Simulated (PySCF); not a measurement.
BrFH2O2Si. Atoms are numbered in the order given.

```xyz
7

O     -0.1738     2.0364     0.2235
Si    -0.5620     0.4580     0.3685
O     -2.0646     0.2380    -0.2499
F     -0.5455    -0.0021     1.9150
Br     0.9730    -0.7599    -0.6316
H     -0.9141     2.6497     0.1363
H     -2.4562    -0.6426    -0.2131
```

The structure is a stationary point at r2SCAN-D4/def2-SVP. A frequency run showed that this geometry is not a minimum. The structure was generated by enumeration, and PubChem lists no compound with its InChIKey, so it may never have been made. Other conformers were not sampled.

These are PBE0/def2-TZVP run with PySCF values and carry that method's errors.

ESP charges are fitted to the potential on shells at 1.4 to 2.0 van der Waals radii. Atomic charges (e):

```tsv
atom	Löwdin	meta-Löwdin	ESP fit
O1	-0.08	-0.74	-0.57
Si2	-0.46	1.50	0.59
O3	-0.09	-0.75	-0.60
F4	0.01	-0.50	-0.22
Br5	0.23	-0.25	-0.10
H6	0.20	0.37	0.47
H7	0.19	0.37	0.43
```

Computed Mayer and Wiberg (Löwdin basis) orders of the bonds:
```json
[
 {"bond": "O1–Si2", "Mayer": "1.27", "Wiberg": "1.72"},
 {"bond": "Si2–O3", "Mayer": "1.24", "Wiberg": "1.70"},
 {"bond": "Si2–F4", "Mayer": "1.13", "Wiberg": "1.69"},
 {"bond": "Si2–Br5", "Mayer": "1.17", "Wiberg": "1.77"},
 {"bond": "O1–H6", "Mayer": "0.86", "Wiberg": "1.00"},
 {"bond": "O3–H7", "Mayer": "0.86", "Wiberg": "1.01"}
]
```
